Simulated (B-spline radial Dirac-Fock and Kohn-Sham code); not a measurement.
Binding energies of Ds

System: the Ds atom, configuration [Rn] 5f14 6d8 7s1 7p1 (an excited configuration); nuclear rms radius 6.0522 fm (A = 282).

The run's input, task.json:

```json
{"items": [{
  "Z": 110,
  "q": 0,
  "cfg": [[1, 0, 2], [2, 0, 2], [2, 1, 6], [3, 0, 2], [3, 1, 6], [3, 2, 10], [4, 0, 2], [4, 1, 6], [4, 2, 10], [4, 3, 14], [5, 0, 2], [5, 1, 6], [5, 2, 10], [5, 3, 14], [6, 0, 2], [6, 1, 6], [6, 2, 8], [7, 0, 1], [7, 1, 1]],
  "A": 282,
  "rrms": 6.0522,
  "do": ["binding"]
}]}
```

Run with: `python xray_run.py task.json out`

The computed values come from a radial finite-basis atomic code: Dirac-Fock ΔSCF + Breit + QED. Correlation and solid-state effects are left out. Energies are counted from the vacuum level. Subshells whose hole state is unreliable or did not converge are left out.

All terms are in eV, carry their sign (relaxation lowers the binding energy) and add up to the binding energy; ⟨r⟩ is the mean radius of the orbital in the initial state.

```
subshell  −ε (Koopmans)  relaxation     Gaunt  retardation  self-energy  vacuum polarisation  binding energy  ⟨r⟩ (bohr)
       K       183235.2     -130.05  -1018.16        98.28      -746.53               252.09        181690.8       0.010
      L1        37123.8      -78.10   -139.28        11.87      -141.01                47.87         36825.2       0.042
      L2        36067.4      -85.96   -229.84        16.99       -29.19                11.16         35750.5       0.033
      L3        26276.5      -74.41   -126.89        33.79       -12.59                -1.26         26095.1       0.046
      M1         9997.8      -46.65    -30.22         2.85       -32.63                11.55          9902.8       0.110
      M2         9497.0      -48.95    -48.30         2.72        -7.65                 3.01          9397.9       0.102
      M3         7123.3      -42.65    -25.97         7.30        -3.70                -0.41          7057.8       0.125
      M4         6354.0      -47.21    -20.47         2.18         1.64                -0.46          6289.7       0.107
      M5         5941.2      -45.41    -14.55         2.37         0.69                -0.41          5883.9       0.113
      N1         2877.3      -25.06     -7.77         0.74        -9.24                 3.30          2839.2       0.237
      N2         2634.8      -25.52    -12.44         0.64        -2.01                 0.85          2596.4       0.233
      N3         1957.5      -22.18     -5.93         1.89        -0.94                -0.15          1930.2       0.274
      N4         1581.5      -22.87     -3.86         0.33         0.52                -0.15          1555.5       0.266
      N5         1469.3      -22.04     -2.35         0.40         0.27                -0.14          1445.5       0.277
      N6          976.0      -23.67     -0.47        -0.14         0.54                -0.12           952.1       0.257
      N7          943.6      -23.21      0.23        -0.12         0.42                -0.11           920.9       0.262
      O1          751.1      -12.69     -1.96         0.17        -2.64                 0.95           734.9       0.474
      O2          642.7      -12.42     -3.12         0.12        -0.52                 0.23           627.0       0.483
      O3          453.8      -10.46     -1.27         0.48        -0.21                -0.05           442.3       0.565
      O6          76.38       -7.85      0.22        -0.06         0.12                -0.03           68.79       0.743
      O7          70.77       -7.61      0.34        -0.06         0.10                -0.03           63.51       0.761
      P2          99.97       -4.54     -0.57         0.00        -0.10                 0.05           94.82       1.062
      P3          60.65       -3.25     -0.15         0.08        -0.02                -0.02           57.29       1.299
    P4,5          13.64       -1.93      0.02        -0.01         0.03                -0.01           11.75       1.895
      Q1          13.60       -0.81     -0.03         0.00        -0.08                 0.03           12.71       2.605
    Q2,3           4.29       -0.09     -0.01         0.00         0.00                 0.00            4.18       5.021
```

For the deepest level, K (1s), the Breit terms make up -0.506 % of the binding energy, QED -0.272 % and orbital relaxation -0.072 %.

Spin-orbit splittings: 2p 9655.4 eV, 3p 2340.0 eV, 3d 405.8 eV, 4p 666.2 eV, 4d 110.0 eV, 4f 31.27 eV, 5p 184.7 eV.
